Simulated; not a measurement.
Question: Coulomb parameter of the 4f shell of the neodymium ion Nd+ in the model configuration [Xe] 4f3 6s1 6p1, as a second difference U = [E(n + 0.5) + E(n - 0.5) - 2 E(n)] / (0.5)^2 with all orbitals relaxed. "Bare": the charge of the atom changes with n. "Screened": the 6p shell takes up the change at fixed total charge, which measures U(4f,4f) + U(6p,6p) - 2 U(4f,6p). Method: scalar-relativistic Kohn-Sham, r2SCAN, spin-unpolarised, spherical densities, finite nucleus; meta-GGA in the generalised Kohn-Sham scheme; Fermi nuclear charge, rms radius 4.9123 fm; computed with a radial shooting solver on a logarithmic mesh with Libxc functionals. Estimate both.

Answer: U(bare) = 15.397 eV, U(screened by 6p) = 8.245 eV, against the Slater integral F0(4f,4f) = 25.785 eV with frozen orbitals.

Cost: 5 timed runs behind this took 0.16 to 0.19 s of wall time each (median 0.18 s), on one thread (processor not recorded).
